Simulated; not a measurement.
Reactions of `CB[SiH](C)N`.

Computed with an electronic-structure code on PBE0-D4/def2-TZVP structures; ΔE is electronic, products minus reactants. CCSD(T)/CBS is the MP2 limit (def2-TZVPP, def2-QZVPP) plus CCSD(T) − MP2 in def2-TZVPP, frozen cores. This one scheme is used for every species. Functionals use def2-TZVPP. Elements past krypton have def2 core potentials. For Ga, Sb, Se outer-core shells are correlated without core-valence functions, which leaves a few kJ/mol of doubt a bond. Scalar relativity is left out up to krypton. Each species was taken in one conformer, which may not be the lowest.

```
                                                        reaction  MP2/CBS(def2) (kJ/mol)  PBE0-D4 (kJ/mol)  ωB97X-V (kJ/mol)  ωB97M-V (kJ/mol)
                  `CB[SiH](C)N` + H₂Se → `C[SiH](N)[SeH]` + `BC`                    -111               -94               -95               -99
                                    `CB[SiH](C)N` → `CBN[SiH2]C`                    -170              -159              -162              -168
           `CB[SiH](C)N` + `[SbH3]` → `C[BH][SbH2]` + `C[SiH2]N`                     -50               -32               -32               -35
                       `CB[SiH](C)N` + H₂S → `C[SiH](N)S` + `BC`                    -105               -91               -93               -97
    `CB[SiH](C)N` + `[CH3][GaH2]` → `CB[CH2][GaH2]` + `C[SiH2]N`                     -71               -60               -59               -65
                                  `CB[SiH](C)N` → `CBC(N)[SiH3]`                      93                88                89                87
      `CB[SiH](C)N` + `C=CC(=O)OC` → `C=CC(=O)OCC` + `CB[SiH2]N`                      34                32                30                33
                    `CB[SiH](C)N` + CH₃OH → `CO[SiH](C)N` + `BC`                    -144              -124              -136              -141
`CB[SiH](C)N` + `O[SiH2][SiH3]` → `CBO[SiH2][SiH3]` + `C[SiH2]N`                    -172              -160              -167              -172
```

Give the CCSD(T)/CBS values in the same order. (Estimate.)

The program gave: -99, -165, -41, -95, -64, 93, 32, -137, -167 kJ/mol.

Largest T1 diagnostic: 0.015, for `C=CC(=O)OC`.

Wall times of runs on species here (3 to 15 atoms): PBE0-D4/def2-TZVPP single point (20 runs), 0.25 to 5.5 s each on 2 to 4 threads, plus one NVIDIA H100 GPU for one of the runs; B97M-V/def2-TZVPP single point (16 runs), 0.55 to 75 s each on 2 to 4 threads; PBE0-D4/def2-TZVP relaxation (20 runs), 0.6 s to 3.9 min each on 2 to 4 threads, plus one NVIDIA H100 GPU for one of the runs; PBE0-D4/def2-TZVP vibrational analysis (16 runs), 2.9 s to 4.3 min each on 2 to 4 threads. They ran on various AMD EPYC and Arm Neoverse processors (where recorded). Some hosts and some GPUs were shared with other jobs. The program was a development build.
